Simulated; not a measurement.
Reaction (substitution at a C–C bond): `CC(C)=N[SiH3]` + `N[SiH](N)N` → `CN[SiH](N)N` + `C/C=N\[SiH3]`

Program: an electronic-structure code. Geometries: PBE0-D4/def2-TZVP. ΔE: electronic, gas phase. CCSD(T)/CBS is the MP2 limit (def2-TZVPP, def2-QZVPP) plus CCSD(T) − MP2 in def2-TZVPP, frozen cores. Functionals use def2-TZVPP. Each species was taken in one conformer, which may not be the lowest.

```tsv
level	ΔE (eV)
r2SCAN-D4	0.67
PBE0-D4	0.63
MP2/def2-QZVPP	0.70
HF/CBS(def2)	0.58
```

(1) What does CCSD(T)/CBS give? (Estimate.)

Largest T1 diagnostic among the species: 0.013.

Results:

(1) Computed: +0.66 eV. The listed levels differ from it by 0.01, -0.03, 0.04, -0.08 eV.

In def2-TZVPP, CCSD(T) changes the Hartree–Fock value by +0.05 eV (the triples alone add +0.01 eV) and MP2 changes it by +0.10 eV.

CCSD(T)/CBS has its own doubt, a few kJ/mol and more with outer-core shells, so smaller differences from it don't rank the levels.

Wall-clock times of runs on species here: CCSD(T)/def2-TZVPP single point (4 runs), 83 s to 4.9 min each. They ran on 2 to 4 threads of Arm Neoverse V1 or Intel Xeon at 2.8 GHz. Shared hosts; development build.
